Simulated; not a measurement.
All-electron atom: Cm41+ in [Kr] 4d10 4f9 (the NIST ground configuration). All-electron calculation, non-relativistic Kohn-Sham, r2SCAN, spin-polarised, spherical densities, point nucleus; open shells are filled with parallel spins first (spin-orbit coupling, left out, can overturn this in heavy ions); meta-GGA in the generalised Kohn-Sham scheme; relativity is left out, which matters for an element this heavy. Program: a radial shooting solver on a logarithmic mesh with Libxc functionals.

Normalised radial functions P(r) = r R(r), r in bohr:

```
   r/bohr * 4s down, o 4p down (the largest magnitude, 2.09, reaches the edge; | marks zero, & curves that meet)
 0.001547                             o  *
 0.001967                             o  *
 0.002501                             o   *
 0.003179                             |o   *
 0.004042                             |o    *
 0.005179                             |o    *
 0.006584                             | o    *
  0.00837                             |  o   *
  0.01064                             |   o *
  0.01353                             |    *o
   0.0172                             | *     o
  0.02186                           * |         o
  0.02801                       *     |          o
  0.03561                   *         |          o
  0.04527                  *          |        o
  0.05755                    *        |  o
  0.07316                        o   *|
    0.093                o            |        *
   0.1192             o               |               *
   0.1515                   o         |            *
   0.1926                            *|   o
   0.2448           *                 |                   o
   0.3113  *                          |                          o
   0.3957      *                      |                      o
   0.5071                 *           |           o
   0.6446                         *   |   o
   0.8195                            *|o
    1.042                             &
```

4s down: eigenvalue -2677.4 eV, 3 radial nodes at r = 0.0200, 0.0746, 0.190 bohr, <r> = 0.333 bohr, 90 % of the charge inside 0.471 bohr. 4p down: eigenvalue -2537.6 eV, 2 radial nodes at r = 0.0636, 0.181 bohr, <r> = 0.330 bohr, 90 % of the charge inside 0.471 bohr.

Run time: the run behind this took 0.16 s of wall time on one thread (processor not recorded).
